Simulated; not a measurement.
All-electron atom: Ra3+ in [Hg] 6p5. Method: scalar-relativistic Kohn-Sham, r2SCAN, spin-unpolarised, spherical densities, finite nucleus; meta-GGA in the generalised Kohn-Sham scheme; Fermi nuclear charge, rms radius 5.7211 fm; computed with a radial shooting solver on a logarithmic mesh with Libxc functionals.

Unscreened Slater integrals over Kohn-Sham orbitals (eV).

F0(6p,6p): 12.292
F2(6p,6p): 6.7702
F0(6p,6s): 13.302
G1(6p,6s): 8.4522
F0(6p,5d): 14.927
F2(6p,5d): 5.0298
G1(6p,5d): 1.6186
G3(6p,5d): 1.5063
F0(6p,5p): 15.289
F2(6p,5p): 4.2228
G0(6p,5p): 0.73583
G2(6p,5p): 1.0122
F0(6s,6s): 14.761
F0(6s,5d): 17.380
G2(6s,5d): 3.1520
F0(6s,5p): 17.939
G1(6s,5p): 1.5243
F0(5d,5d): 24.650
F2(5d,5d): 13.059
F4(5d,5d): 8.8522
F0(5d,5p): 26.731
F2(5d,5p): 13.902
G1(5d,5p): 17.244
G3(5d,5p): 10.845
F0(5p,5p): 29.582
F2(5p,5p): 16.001

Derived for the open shells (J is the average intra-shell exchange parameter used in DFT+U). 6p: J = F2/5 = 1.354 eV.

Cost: the calculation behind this took 0.1 s of wall time on one thread (processor not recorded).
